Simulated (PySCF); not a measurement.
Isomers of C7H7F3S, mass 180.022 u with the commonest isotopes. Theory: PBE0/pcSseg-1 in PySCF (dipole) on a GFN2-xTB geometry, gas phase. One conformer each, none proved a minimum here; rigid rotors.

Question: Order these by rotational constant B, smallest first.
A. `[F:1][C:2]([F:3])=[C:4]([F:5])[C@:6]12[CH2:7][C@:8]([SH:9])([CH2:10]1)[CH2:11]2` with C2–C4–C6–C7 2°, C7–C8–S9–H 60°
B. `[CH:1]#[C:2][C@@:3]1([CH3:4])[S:5][CH2:6][C@@H:7]1[C:8]([F:9])([F:10])[F:11]` with C2–C3–S5–C6 129°, C3–S5–C6–C7 -14°, S5–C6–C7–C8 142°, C2–C3–C7–C6 -132°
C. `[CH3:1][c:2]1[cH:3][s:4][c:5]([CH2:6][C:7]([F:8])([F:9])[F:10])[cH:11]1` with S4–C5–C6–C7 -103°

Answer: A (480.5 MHz), C (576.3 MHz), B (795.5 MHz).

Question: Order these by rotational constant A, smallest first.
A. `[CH3:1][c:2]1[cH:3][s:4][c:5]([CH2:6][C:7]([F:8])([F:9])[F:10])[cH:11]1` with S4–C5–C6–C7 -103°
B. `[CH:1]#[C:2][C@@:3]1([CH3:4])[S:5][CH2:6][C@@H:7]1[C:8]([F:9])([F:10])[F:11]` with C2–C3–S5–C6 129°, C3–S5–C6–C7 -14°, S5–C6–C7–C8 142°, C2–C3–C7–C6 -132°
C. `[F:1][C:2]([F:3])=[C:4]([F:5])[C@:6]12[CH2:7][C@:8]([SH:9])([CH2:10]1)[CH2:11]2` with C2–C4–C6–C7 2°, C7–C8–S9–H 60°

Answer: B (1374 MHz), A (1883 MHz), C (2410 MHz).

Question: Order these by out-of-plane moment Σ m c² = (Ia + Ib − Ic)/2, largest first.
A. `[CH3:1][c:2]1[cH:3][s:4][c:5]([CH2:6][C:7]([F:8])([F:9])[F:10])[cH:11]1` with S4–C5–C6–C7 -103°
B. `[CH:1]#[C:2][C@@:3]1([CH3:4])[S:5][CH2:6][C@@H:7]1[C:8]([F:9])([F:10])[F:11]` with C2–C3–S5–C6 129°, C3–S5–C6–C7 -14°, S5–C6–C7–C8 142°, C2–C3–C7–C6 -132°
C. `[F:1][C:2]([F:3])=[C:4]([F:5])[C@:6]12[CH2:7][C@:8]([SH:9])([CH2:10]1)[CH2:11]2` with C2–C4–C6–C7 2°, C7–C8–S9–H 60°

Answer: B (114.84 u·Å²), A (60.68 u·Å²), C (41.40 u·Å²).

```tsv
SMILES	point group	Ia (u·Å²)	Ib (u·Å²)	Ic (u·Å²)	κ	μa (D)	μb (D)	μc (D)
Cc1csc(CC(F)(F)F)c1	C1	268.36	876.97	1023.97	-0.88	1.93	0.21	1.38
C#C[C@@]1(C)SC[C@@H]1C(F)(F)F	C1	367.80	635.31	773.44	-0.61	0.47	0.00	0.43
FC(F)=C(F)[C@]12C[C@](S)(C1)C2	–	209.74	1051.76	1178.70	-0.95	0.58	0.70	0.79
```

Time and hardware: 3 timed runs behind this (PBE0/pcSseg-1 NMR shielding; inputs of 18 atoms) took 40 to 62 s of wall time each, on one thread of Arm Neoverse V2 (where recorded). Some hosts were shared, so the times are rough.
